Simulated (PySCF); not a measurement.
**`[SiH3]N[SiH2]SC1CC1`, C3H11NSSi2**

Cartesian coordinates in Å; atom numbers follow the order of the lines, from 1:
```xyz
18

Si    3.8874    0.5008   -0.6020
N     2.3696    0.0066    0.0726
Si    0.8517   -0.0870   -0.7207
S    -0.5377   -0.5404    0.8445
C    -2.0027   -0.7663   -0.1721
C    -3.3347   -0.3988    0.3968
C    -2.7312    0.4309   -0.6947
H     4.0255    1.9597   -0.5602
H     3.8746    0.0403   -1.9873
H     4.9193   -0.1419    0.2082
H     2.3507   -0.1133    1.0727
H     0.8230   -1.1756   -1.6958
H     0.4563    1.1722   -1.3508
H    -1.9286   -1.6465   -0.7958
H    -3.3516    0.0151    1.3929
H    -4.1787   -1.0326    0.1686
H    -2.3486    1.4047   -0.4306
H    -3.1532    0.3785   -1.6875
```

Method: GIAO B3LYP/pcSseg-1 magnetisability, rotational g tensor and spin-rotation constants, non-relativistic, gas phase (PySCF). Geometry: GFN2-xTB.

(1) How diamagnetic is it, and how anisotropic?

(2) Split it along the inertial axes a, b, c into diamagnetic and paramagnetic parts about the centre of mass, with the quadrupole moment.

(3) And the rotational g tensor?

Results:

(1) Isotropic -1608 × 10⁻³⁰ J/T², or -96.8 × 10⁻⁶ cm³/mol; principal values -1773, -1552, -1498 × 10⁻³⁰ J/T², anisotropy 252 × 10⁻³⁰ J/T² (root of half the summed squared differences of the principal values). The susceptibility is in cgs units.

(2) 
| axis | χ (10⁻⁶ cm³/mol) | diamagnetic (10⁻⁶ cm³/mol) | paramagnetic (10⁻⁶ cm³/mol) | summed x² of all electrons (Å²) | quadrupole Θ (D Å) |
| --- | --- | --- | --- | --- | --- |
| a | -101.3 | -365.6 | 264.4 | 524.4 | +7.33 |
| b | -92.4 | -2352.7 | 2260.3 | 56.0 | -3.01 |
| c | -96.8 | -2462.6 | 2365.8 | 30.1 | -4.32 |

Anisotropies 2χaa − χbb − χcc = -13.3 and 2χbb − χaa − χcc = +13.2 × 10⁻⁶ cm³/mol. Θ is traceless in Buckingham's convention.

(3) 
```csv
axis,rotational constant (GHz),g,nuclear part,electronic part
a,5.7113,-0.0557,0.6536,-0.7093
b,0.5418,-0.0060,0.5694,-0.5754
c,0.5148,-0.0044,0.5677,-0.5722
```
Asymmetric top; isotopes 12C, 1H, 14N, 32S, 28Si; no vibrational averaging.

Run time: the PySCF run behind this (18 atoms in its input) needed 58 s on one thread of Intel Xeon Platinum 8259CL, with a peak memory of 0.89 GiB. The host was shared with other jobs, which can slow a run.
